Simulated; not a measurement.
Values are calculated unless marked as measured or tabulated.
All-electron atom: Ts in [Rn] 5f14 6d10 7s1 7p5 7d1 (a chosen configuration; the ground configuration is not known). Code: a radial shooting solver on a logarithmic mesh with Libxc functionals. Model: scalar-relativistic Kohn-Sham, PBE, spin-polarised, spherical densities, point nucleus; open shells are filled with parallel spins first (spin-orbit coupling, left out, can overturn this in heavy ions).

Normalised radial functions P(r) = r R(r), r in bohr:

r,7p down
0.002458,0.0106
0.003496,0.0173
0.004931,0.0274
0.007011,0.0425
0.00997,0.0620
0.01406,0.0821
0.02,0.0932
0.02821,0.0768
0.04011,0.0145
0.05703,-0.0793
0.08044,-0.1237
0.1144,-0.0247
0.1626,0.1461
0.2294,0.1068
0.3262,-0.1663
0.4601,-0.1765
0.6543,0.2108
0.9303,0.3201
1.312,-0.1358
1.866,-0.6270
2.632,-0.6812
3.743,-0.4076
5.322,-0.1415
7.507,-0.0271
10.67,-0.0020
15.18,0.0000
21.41,0.0000

7p down: eigenvalue -9.275 eV, 5 radial nodes at r = 0.0425, 0.120, 0.266, 0.549, 1.21 bohr, <r> = 2.68 bohr, 90 % of the charge inside 3.92 bohr.

Timing: the run behind this took 0.5 s of wall time on one thread (processor not recorded).
